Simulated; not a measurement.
Results of a calculation; reference values are marked as such.
All-electron atom: the radium ion Ra38+ in [Kr] 4d10 4f4.

Code: a radial shooting solver on a logarithmic mesh with Libxc functionals. Model: Dirac Kohn-Sham, exchange-only PBE, spin-unpolarised, spherical densities, finite nucleus; open shells fill j = l - 1/2 first; Fermi nuclear charge, rms radius 5.7211 fm.

Energy parts (hartree):
total: -24211.9327
kinetic: 29124.9972
electron-nucleus: -59130.2000
Hartree: 6170.4358
exchange: -377.1657

Orbitals (lengths in bohr, moments of r in powers of bohr; r(max) is where P^2 peaks; r(90%) holds 90 % of the orbital's charge):
orbital  occ.  eigenvalue (hartree)       <r^4>      <r^2>    r(max)  r(90%)  small-component weight
1s1/2       2             -3873.510   2.478e-07  0.0002965  0.008784  0.0269                1.15e-01
2s1/2       2             -756.1445  0.00003436   0.004399   0.05190  0.0953                2.68e-02
2p1/2       2             -730.6219  0.00001987   0.003055   0.03743  0.0829                2.70e-02
2p3/2       4             -617.6035  0.00003507   0.004226   0.04586  0.0957                2.32e-02
3s1/2       2             -228.3460    0.001202    0.02820    0.1460   0.231                9.22e-03
3p1/2       2             -216.7425    0.001025    0.02542    0.1354   0.223                9.17e-03
3p3/2       4             -190.7661    0.001538    0.03143    0.1521   0.246                8.09e-03
3d3/2       4             -172.0260   0.0009813    0.02370    0.1175   0.221                7.95e-03
3d5/2       6             -166.6329    0.001104    0.02531    0.1219   0.227                7.67e-03
4s1/2       2             -92.59772     0.02087     0.1217    0.3186   0.468                3.64e-03
4p1/2       2             -87.41726     0.02079     0.1204    0.3140   0.469                3.56e-03
4p3/2       4             -79.87475     0.02878     0.1422    0.3433   0.508                3.18e-03
4d3/2       4             -71.57601     0.02778     0.1368    0.3284   0.506                3.01e-03
4d5/2       6             -70.07206     0.03027     0.1431    0.3365   0.517                2.92e-03
4f5/2       4             -59.73605     0.02418     0.1226    0.2785   0.492                2.63e-03
4f7/2       0             -59.30618     0.02508     0.1251    0.2818   0.497                2.60e-03
5s1/2       0             -49.12276      0.2097     0.3953    0.6014   0.827                1.70e-03
5p1/2       0             -46.75562      0.2223     0.4054    0.6076   0.840                1.65e-03
5p3/2       0             -43.91701      0.2840     0.4591    0.6511   0.892                1.53e-03

The highest occupied level is 4f5/2 at -1625.5 eV. For comparison, the ionisation energy in NIST's Atomic Spectra Database is 1680 eV (theoretical). In exact Kohn-Sham theory the highest level is minus the ionisation energy, but local and semilocal functionals leave it too shallow, through self-interaction and a potential that decays too fast; potentials with the right tail come closer. The electron density at the nucleus is 4.429e+06 e/bohr^3. The density falls to 0.001 e/bohr^3 at r = 1.02 bohr. Summed over all electrons, <r^2> = 3.461 bohr^2, which gives a Langevin (diamagnetic) susceptibility term of -2.74 x 10^-6 cm^3/mol.

Beside tabulated values, note that spin-unpolarised runs miss the spin-polarisation part of the exchange energy of open shells.

Cost: the run behind this took 0.1 s on one thread (processor not recorded).
